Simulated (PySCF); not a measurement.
Identify the compound

Molecular formula: C6H11NSi. Simulated spectra:

$^{1}$H NMR (600 MHz, computed): δ 7.40 (d, 1H), 7.06 (d, 1H), 5.77 (br s, 1H), 5.31 (br s, 1H), 3.01 (m, 1H), 2.98 (m, 1H), 1.79 (s, 3H), 1.76 (m, 1H), 1.29 (m, 1H).

$^{13}$C{$^{1}$H} NMR (computed): δ 147.8 (C), 144.7 (CH2), 129.4 (CH2), 62.6 (C), 21.4 (CH3), 15.6 (CH2).

[PySCF 2.14.0 with density-fitted response routines: σ from GIAO-PBE0/pcSseg-1; coordinates at the GFN2-xTB level; no solvent model; single conformer; non-relativistic; fast rotation and ring inversion assumed for equivalent nuclei]

δ = σ(ref) − σ, references computed at the same level: TMS for $^{1}$H (σ = 31.72 ppm), $^{13}$C (σ = 186.93 ppm).

Problem. Which candidate is it?
A. C#C[Si@H](/C=C\C)NC
B. CC[Si@H]1C[C@H](C#N)C1
C. C=N[C@]1(C(=C)C)C[SiH2]1
D. C#CC/C=N\[SiH](C)C
E. C=CCN([SiH3])C1=CC1

Solution. C. 

- Rings plus π bonds: 3 (1 ring in the answer).
- 6 carbon signals for 6 carbons: no two carbons are equivalent.
- Carbon types of the structure: 2 × C, 3 × CH2, 1 × CH3, leaving 2 H on heteroatoms.
- δC 147.8: fully substituted alkene carbon; the olefinic region.
- δC 144.7: C=N carbon.
- δC 129.4: terminal =CH2 carbon; an sp2 carbon of a C=C bond.
- δC 62.6, 15.6: three-membered-ring carbon.
- δH 5.77, 5.31: hydrogen on a terminal =CH2 carbon; attached to an sp2 carbon and in the plane of the double bond.

The others: C#CC/C=N\[SiH](C)C would give 5 carbon signals, not 6; C=CCN([SiH3])C1=CC1 would give 7 signals for carbon-bound and other non-exchanging H, not 9; CC[Si@H]1C[C@H](C#N)C1 would give 5 carbon signals, not 6; C#C[Si@H](/C=C\C)NC would give 6 signals for carbon-bound and other non-exchanging H, not 9.

Shifts are as computed. Against solution values, carbons near 30 ppm lie about +3 ppm off and those near 130 ppm about +5 ppm. Of 1309 compounds with measured shifts, 239 miss one by over three times the rms of a fit or turn the order of signals round; such compounds aren't used in these exercises. Multiplicities follow the n + 1 count of equivalent neighbours, as no J values were calculated; m marks all less simple cases, F and P coupling included.

Timing: 5 timed runs behind this (PBE0/pcSseg-1 NMR shielding; inputs of 19 atoms) took 25 to 68 s of wall time each (median 45 s), on one thread of various Arm Neoverse processors. The hosts were shared with other jobs.
